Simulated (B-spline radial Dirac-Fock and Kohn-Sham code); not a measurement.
**Electron momentum distribution of Bk⁴⁺: Compton profiles**

System: Bk⁴⁺, configuration [Rn] 5f7, inside a Watson sphere of charge -4 and radius 2.4 Å (a model of the Madelung potential; inside it an electron's potential energy is raised by 24.0 eV).

Input of the calculation (task.json; shells as n, l, electrons):

```json
{"items": [{
  "Z": 97,
  "q": 4,
  "cfg": [[1, 0, 2], [2, 0, 2], [2, 1, 6], [3, 0, 2], [3, 1, 6], [3, 2, 10], [4, 0, 2], [4, 1, 6], [4, 2, 10], [4, 3, 14], [5, 0, 2], [5, 1, 6], [5, 2, 10], [5, 3, 7], [6, 0, 2], [6, 1, 6]],
  "A": 247,
  "rrms": 5.8153,
  "watson": [-4, 2.4],
  "do": ["scatter"],
  "s": [0.0, 0.05, 0.1, 0.15, 0.2, 0.25, 0.3, 0.35, 0.4, 0.45, 0.5, 0.6, 0.7, 0.8, 0.9, 1.0, 1.1, 1.2, 1.4, 1.6, 1.8, 2.0, 2.5, 3.0, 3.5, 4.0, 5.0, 6.0],
  "pz": [0, 0.1, 0.2, 0.3, 0.4, 0.5, 0.6, 0.8, 1.0, 1.2, 1.4, 1.6, 1.8, 2.0, 2.5, 3.0, 4.0, 5.0, 7.0, 10.0, 15.0, 20.0, 30.0, 40.0, 60.0, 100.0],
  "hv_scatter": [1000, 2000, 5000, 10000, 17479.3, 20000, 500000, 1000000]
}]}
```

Run with: `python xray_run.py task.json out`

These are calculated numbers from an atomic code on a B-spline grid; the model is the impulse approximation on Dirac-Fock densities. pz is in atomic units of momentum; subshell profiles are per electron, for a selection of subshells; open shells are spread over both j values by their weights.

```csv
pz,J total,J 1s1/2,J 2p1/2,J 5d3/2,J 6p3/2
0,9.260,0.00682,0.0117,0.128,0.376
0.2,9.206,0.00682,0.0117,0.128,0.375
0.3,9.135,0.00682,0.0117,0.128,0.373
0.4,9.029,0.00682,0.0117,0.128,0.368
0.5,8.886,0.00682,0.0117,0.128,0.359
0.6,8.706,0.00682,0.0117,0.128,0.344
0.8,8.249,0.00681,0.0117,0.128,0.297
1,7.711,0.00681,0.0117,0.127,0.235
1.2,7.168,0.00681,0.0117,0.127,0.169
1.4,6.675,0.00681,0.0117,0.126,0.113
1.6,6.257,0.00681,0.0117,0.124,0.0708
1.8,5.910,0.00681,0.0117,0.121,0.0440
2,5.613,0.00681,0.0117,0.117,0.0294
2.5,4.959,0.00681,0.0117,0.103,0.0204
3,4.316,0.00680,0.0117,0.0831,0.0198
4,3.188,0.00679,0.0117,0.0434,0.0105
5,2.494,0.00678,0.0117,0.0182,0.00358
7,1.829,0.00674,0.0117,0.00572,0.00204
10,1.170,0.00666,0.0116,0.00455,0.000739
15,0.5852,0.00647,0.0112,0.000810,0.000219
20,0.3371,0.00622,0.0104,0.000403,0.000127
30,0.1376,0.00557,0.00792,0.000250,1.69e-05
40,0.06701,0.00483,0.00530,8.21e-05,1.46e-05
60,0.02228,0.00337,0.00201,8.08e-06,5.43e-06
100,0.005451,0.00146,0.000317,< 1e-6,< 1e-6
```

J(0) = 9.260. The 6p3/2 subshell gives the largest part, 16 %.

Mean momentum ⟨p⟩ by subshell (a.u.): 1s1/2 124, 2s1/2 43.9, 2p1/2 56.7, 2p3/2 44.0, 3s1/2 21.5, 3p1/2 25.6, 3p3/2 21.8, 3d3/2 26.2, 3d5/2 25.1, 4s1/2 11.6, 4p1/2 13.0, 4p3/2 11.5, 4d3/2 13.0, 4d5/2 12.5, 4f5/2 13.8, 4f7/2 13.6, 5s1/2 5.91, 5p1/2 6.37, 5p3/2 5.64, 5d3/2 5.78, 5d5/2 5.56, 5f5/2 4.66, 5f7/2 4.55, 6s1/2 2.57, 6p1/2 2.65, 6p3/2 2.27.
